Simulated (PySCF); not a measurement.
# Identify the compound

An unknown has the formula C7H13NSi. Its calculated NMR data are:

¹H NMR (400 MHz, computed): δ 9.04 (s, 1H), 6.03 (br s, 1H), 5.49 (br s, 1H), 5.32 (m, 1H), 5.26 (m, 1H), 5.18 (s, 2H), 1.98 (s, 3H), 1.97 (s, 3H).

¹³C{¹H} NMR (computed): δ 184.3, 149.6, 148.4, 137.5, 127.2, 24.4, 21.8.

- shielding tensors at PBE0/pcSseg-1 (GIAO)
- geometry: PBE0-D3(BJ)/def2-SVP
- code: PySCF 2.14
- equivalent nuclei averaged, relativity neglected, isolated molecule, one computed conformer

Scale: ¹H (31.27 ppm), ¹³C (184.41 ppm) vs TMS (reference shieldings calculated alike).

Which of these isomers gave the spectra?
A. CC#C[Si]1(N(C)C)CC1
B. C=C([SiH2]/N=C/C)C1CC1
C. C=C([SiH2]/N=C\C)C1CC1
D. CCc1cc(C)n([SiH3])c1
E. C=C1CC/C1=C\C[SiH2]N
F. C=C(C)/C=N\[SiH2]C(=C)C

## Answers

F. 

- The formula gives 3 degrees of unsaturation (no ring in the answer).
- 7 carbon signals for 7 carbons: no two carbons are equivalent.
- Carbon types of the structure: 2 × C, 1 × CH, 2 × CH2, 2 × CH3, leaving 2 H on heteroatoms.
- δC 184.3: C=N carbon.
- δC 149.6, 148.4: fully substituted alkene carbon; an sp2 carbon of a C=C bond.
- δC 137.5, 127.2: terminal =CH2 carbon; as expected for a trigonal carbon in a double bond.
- δH 9.04: hydrogen on a C=N carbon.
- δH 6.03, 5.49, 5.32, 5.26: hydrogen on a terminal =CH2 carbon; olefinic region.

The others: CCc1cc(C)n([SiH3])c1 would give 6 signals for carbon-bound and other non-exchanging H, not 8; CC#C[Si]1(N(C)C)CC1 would give 5 carbon signals, not 7; C=C([SiH2]/N=C/C)C1CC1 would give 6 carbon signals, not 7; C=C([SiH2]/N=C\C)C1CC1 would give 6 carbon signals, not 7; C=C1CC/C1=C\C[SiH2]N would give 7 signals for carbon-bound and other non-exchanging H, not 8.

Shifts are as computed. Against solution values, carbons near 30 ppm lie about +2 ppm off and those near 130 ppm about +5 ppm. Of 1211 compounds with measured shifts, 218 miss one by over three times the rms of a fit or turn the order of signals round; such compounds aren't used in these exercises. No couplings were computed; multiplicities are counted from neighbouring protons, with m where these are inequivalent, close in shift, in a saturated or five-membered ring or joined by F or P, and br s for small geminal =CH2 splittings.

Timing: 6 timed runs behind this (PBE0/pcSseg-1 NMR shielding; inputs of 22 atoms) needed 35 to 83 s of wall time each (median 59 s), on one thread of various Arm Neoverse and Intel Xeon processors. The hosts were shared with other jobs, which can slow a run.
